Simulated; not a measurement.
`C[SiH2][CH2][SbH2]` + `[SiH3]N[SiH2]Cl` → `[SiH3][CH2][SbH2]` + `CN([SiH3])[SiH2]Cl` at 500 K and 1 bar (redistribution).

Computed with an electronic-structure code on PBE0-D4/def2-TZVP structures; ΔE is electronic, products minus reactants. CBS: MP2 limit from def2 TZ/QZ plus the TZ coupled-cluster correction, frozen cores. Elements past krypton have def2 core potentials. For Sb outer-core shells are correlated without core-valence functions, which leaves a few kJ/mol of doubt a bond. One conformer a species, not always the lowest.

```csv
species,CCSD(T)/CBS energy (Eh),H − E (kJ/mol),S (J/(mol·K))
`C[SiH2][CH2][SbH2]`,-610.61454,301.2,457.2
`[SiH3]N[SiH2]Cl`,-1096.34659,205.7,418.2
`[SiH3][CH2][SbH2]`,-571.33795,214.1,405.6
`CN([SiH3])[SiH2]Cl`,-1135.59245,289.0,462.2
```

H − E and S are ideal-gas, rigid-rotor, harmonic terms from PBE0-D4/def2-TZVP, for one conformer and one mirror image of each species. 1 Eh = 2625.50 kJ/mol, R = 8.31446 J/(mol·K).

Problem. By hand: ΔE, ΔH, ΔS and ΔG.

Solution. ΔE = (-571.33795) + (-1135.59245) − (-610.61454) − (-1096.34659) = 0.03073 Eh = 80.7 kJ/mol. Δ(H − E) = 214.1 + 289.0 − 301.2 − 205.7 = -3.8, so ΔH = 76.9 kJ/mol. ΔS = 405.6 + 462.2 − 457.2 − 418.2 = -7.6 J/(mol·K). ΔG = 76.9 − 500 × (-7.6)/1000 = 80.7 kJ/mol.

Problem. By hand: the equilibrium constant, and the temperature at which ΔG would vanish if ΔH and ΔS stayed fixed.

Solution. log₁₀ K = −ΔG/(RT ln 10) = -8.4. ΔH and −TΔS have one sign here, so there is no such temperature.

The number of gas molecules stays the same, so ΔS is small and ΔH decides. A doubt of 5 kJ/mol in ΔE shifts log₁₀ K by 0.5 here. Other conformers and mirror images would add mixing entropy, several J/(mol·K) or more a flexible species. Modes under 60 cm⁻¹, often nearly free rotors, make the harmonic entropy too high. These are equilibria of isolated gas molecules and say nothing of rates. Largest T1 diagnostic: 0.013 (customary marks: 0.02 for closed shells, 0.045 for open ones).

ΔS is within the doubt of such terms, so its sign, and with it that verdict, could turn.

Wall times of runs on species here (10 to 13 atoms): PBE0-D4/def2-TZVP relaxation (4 runs), 27 to 96 s each; PBE0-D4/def2-TZVP vibrational analysis (4 runs), 87 s to 3.2 min each. They ran on 2 to 4 threads of various AMD EPYC, Arm Neoverse and Intel Xeon processors (where recorded). Some hosts were shared, so the times are rough. The program was a development build.
